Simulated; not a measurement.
A structure relaxed at PBE-D4/def2-SVP, charge -1, quintet:

```xyz
19

C    -0.4205    1.4807   -2.1695
C    -1.3606    2.3098   -1.2274
C     1.6706   -0.9687    2.0146
C     0.8917    0.0037    2.9642
Mn   -0.0400    0.5296    0.4254
O     0.4923   -2.1100   -1.4646
O    -1.4319   -1.1520    0.0286
O     0.3239    0.6167   -1.4820
O    -0.4056    1.6089   -3.3799
O    -2.1037    3.1795   -1.6467
O    -1.2582    1.9305    0.0390
O     1.3571   -0.7539    0.7359
O     2.4529   -1.8129    2.4071
O     1.0699    0.0231    4.1688
O     0.0371    0.7691    2.2995
H     1.0902   -1.9673   -0.6860
H     0.5666   -1.2110   -1.8767
H    -0.8017   -1.6726   -0.5933
H    -2.1303   -0.8034   -0.5568
```

(1) Give its formula.

(2) Summarise the bond lengths by kind (pairs closer than 1.2 times the sum of covalent radii, bridged metal pairs left out).

## Answers

(1) C4H4MnO10⁻.

(2) 8 × C–O 1.22 to 1.33 Å; 5 × Mn–O 1.89 to 2.22 Å; 2 × C–C 1.57 Å; 4 × H–O 0.98 to 1.03 Å. The metal has 5 neighbours: O 2.22 Å, O 1.94 Å, O 1.90 Å, O 1.92 Å, O 1.89 Å.

In the quintet geometry the species has come apart into loosely held pieces.

The PBE-D4/def2-SVP relaxation behind this (19 atoms in its input) took 41 s (wall time) on one NVIDIA H100 GPU, with 2 threads of AMD EPYC 7R13. Command: `dft run in.yaml --threads 2 --pin off --events-out ev --progress --plain --max-ram 22528MiB --backend cuda --devices 0, --max-vram 18GiB`. The host and GPU were shared, and the program was a development build.
